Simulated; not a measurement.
The cluster Nb₃C₃. The state is a doublet with charge 0. Geometry PBE0-D4/def2-SVP.

```xyz
6

Nb   -2.430   -0.577    0.819
Nb   -0.790   -0.019   -0.956
Nb   -0.053   -0.210    1.448
C     1.314    0.415   -1.197
C     1.126   -0.565   -0.161
C     0.832    0.956    0.047
```

In the def2 sets Nb takes a core potential; there is no spin–orbit coupling. At r2SCAN-D4/def2-TZVP, B97M-V/def2-TZVP, PBE0-D4/def2-SVP, ωB97X-V/def2-TZVP the charge 0 doublet is spin-contaminated (final ⟨S²⟩ up to 1.33, 0.75 for a pure state). Another isomer (doublet) lies 2.78 eV lower at PBE0-D4/def2-TZVP; other spin states weren't run for this one.

(1) Estimate the α-spin orbital energies around the gap (eV) with LDA (SPW92)/def2-TZVP, r2SCAN-D4/def2-TZVP, B97M-V/def2-TZVP, PBE0-D4/def2-SVP, ωB97X-V/def2-TZVP.

Answers

(1) 
```
orbital  LDA (SPW92)/def2-TZVP  r2SCAN-D4/def2-TZVP  B97M-V/def2-TZVP  PBE0-D4/def2-SVP  ωB97X-V/def2-TZVP
HOMO−13                 -21.53               -22.36            -22.79            -23.90             -26.52
HOMO−12                 -12.30               -12.82            -13.06            -13.93             -16.60
HOMO−11                 -11.85               -12.17            -12.46            -13.39             -15.93
HOMO−10                  -9.38                -9.31             -9.38            -10.43             -12.61
 HOMO−9                  -7.89                -7.88             -7.90             -8.87             -11.04
 HOMO−8                  -7.75                -7.67             -7.72             -8.75             -10.79
 HOMO−7                  -6.18                -5.99             -6.03             -6.88              -8.80
 HOMO−6                  -5.98                -5.90             -5.87             -6.77              -8.74
 HOMO−5                  -5.93                -5.74             -5.77             -6.55              -8.44
 HOMO−4                  -5.29                -5.19             -5.23             -5.92              -7.79
 HOMO−3                  -5.03                -4.91             -4.91             -5.77              -7.79
 HOMO−2                  -4.72                -4.65             -4.74             -5.45              -7.47
 HOMO−1                  -4.47                -4.42             -4.37             -5.12              -6.90
   HOMO                  -4.12                -4.27             -4.26             -5.05              -6.64
   LUMO                  -3.93                -3.22             -3.40             -2.61              -1.06
 LUMO+1                  -3.52                -2.89             -3.25             -2.49              -0.30
 LUMO+2                  -2.94                -2.29             -2.51             -1.76              -0.17
 LUMO+3                  -2.71                -2.29             -2.46             -1.76              -0.03
 LUMO+4                  -2.69                -2.08             -2.35             -1.63               0.41
 LUMO+5                  -2.44                -2.08             -2.25             -1.55               0.44
 β HOMO                  -4.28                -4.21             -4.10             -4.81              -6.35
 β LUMO                  -3.75                -3.16             -3.21             -2.60              -1.07
```

Time and hardware: 5 timed runs behind this (inputs of 6 atoms) took 8 s to 1.7 min of wall time each (median 41 s), on 4 threads of Arm Neoverse V2. Among them: PBE0-D4/def2-SVP single point, 15 s; r2SCAN-D4/def2-TZVP single point, 41 s; B97M-V/def2-TZVP single point, 83 s; wB97X-V/def2-TZVP single point, 1.7 min. Launch command: `dft run in.yaml --threads 4 --pin off --events-out ev --progress --plain --max-ram 4787MiB`. Each time covers all that its run computed. The hosts were shared with other jobs. The program was a development build.
